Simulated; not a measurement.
silver atom (Ag), doublet (core potentials on Ag).

The program was given this input:
Input:
```yaml
crystal:
  periodic: [false, false, false]
  atoms:
    - {symbol: Ag, position_ang: [0.00000000, 0.00000000, 0.00000000]}
basis:
  gaussian:
    orbitals: def2-SVPD
hamiltonian:
  xc: {name: BHLYP}
magnetization: {spin_polarized: true, initial_magnetization: 1}
```

Q: What does this run give for the number of basis functions, <S^2>, total energy?

A: 
```yaml
number_of_basis_functions: 34
"<S^2>": 0.750
total_energy: -146.8431 Eh
```
